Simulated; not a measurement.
Ts, configuration [Rn] 5f14 6d9.75 7s2 7p5 7d0.25 (fractional occupations, a model configuration). All-electron calculation, Dirac Kohn-Sham, LDA (Slater exchange, Perdew-Zunger correlation), spin-unpolarised, spherical densities, finite nucleus; open shells fill j = l - 1/2 first; Fermi nuclear charge, rms radius 6.13 fm (estimated from 0.836 A^(1/3) + 0.57 fm). Program: a radial shooting solver on a logarithmic mesh with Libxc functionals. Some entries of the table are withheld. Estimate them.

| orbital | occ. | eigenvalue (hartree) | r(max) (bohr) | <r> (bohr) |
|---|---|---|---|---|
| 1s1/2 | 2 | -7939.599 | 0.004641 | 0.008997 |
| 2s1/2 | 2 | -1650.452 | 0.03166 | 0.03682 |
| 2p1/2 | 2 | -1617.520 | 0.01978 | 0.02802 |
| 2p3/2 | 4 | -1102.660 | 0.03281 | 0.04238 |
| 3s1/2 | 2 | -447.2712 | 0.09204 | 0.09845 |
| 3p1/2 | 2 | -429.2673 | 0.08296 | 0.09032 |
| 3p3/2 | 4 | -303.7998 | 0.1080 | 0.1159 |
| 3d3/2 | 4 | -273.6579 | 0.08126 | 0.09852 |
| 3d5/2 | 6 | -253.5329 | 0.08721 | 0.1053 |
| 4s1/2 | 2 | -131.0111 | 0.2043 | 0.2114 |
| 4p1/2 | 2 | -121.7586 | (1) | 0.2061 |
| 4p3/2 | 4 | -85.46448 | (2) | 0.2523 |
| 4d3/2 | 4 | -70.65415 | 0.2293 | 0.2431 |
| 4d5/2 | 6 | -65.10680 | 0.2406 | 0.2550 |
| 4f5/2 | 6 | -45.72994 | 0.1951 | 0.2337 |
| 4f7/2 | 8 | -44.07341 | 0.1999 | 0.2392 |
| 5s1/2 | 2 | -35.89372 | 0.4046 | 0.4148 |
| 5p1/2 | 2 | -31.58477 | 0.4059 | 0.4188 |
| 5p3/2 | 4 | -20.80222 | 0.4897 | 0.5072 |
| 5d3/2 | 4 | -14.42417 | (3) | 0.5307 |
| 5d5/2 | 6 | -12.95325 | (4) | 0.5557 |
| 6s1/2 | 2 | -7.54862 | 0.7866 | 0.8247 |
| 6p1/2 | 2 | -5.87351 | (5) | 0.8665 |
| 5f5/2 | 6 | -5.31357 | 0.5517 | 0.6200 |
| 5f7/2 | 8 | -4.97667 | 0.5634 | 0.6345 |
| 6p3/2 | 4 | -3.34722 | (6) | 1.080 |
| 6d3/2 | 4 | (7) | 1.147 | 1.305 |
| 6d5/2 | 5.75 | (8) | 1.212 | 1.391 |
| 7s1/2 | 2 | -0.94367 | 1.682 | 1.878 |
| 7p1/2 | 2 | -0.52064 | (9) | 2.186 |
| 7p3/2 | 3 | -0.22641 | (10) | 3.062 |
| 7d3/2 | 0.25 | -0.01008 | 17.85 | 18.37 |
| 7d5/2 | 0 | -0.00982 | 18.30 | 19.13 |

Answer. 
(1) 4p1/2 r(max) (bohr): 0.1979
(2) 4p3/2 r(max) (bohr): 0.2434
(3) 5d3/2 r(max) (bohr): 0.5022
(4) 5d5/2 r(max) (bohr): 0.5248
(5) 6p1/2 r(max) (bohr): 0.8163
(6) 6p3/2 r(max) (bohr): 1.002
(7) 6d3/2 eigenvalue (hartree): -1.32571
(8) 6d5/2 eigenvalue (hartree): -1.09287
(9) 7p1/2 r(max) (bohr): 1.883
(10) 7p3/2 r(max) (bohr): 2.544

The calculation behind this needed 0.21 s of wall time on one thread (processor not recorded).
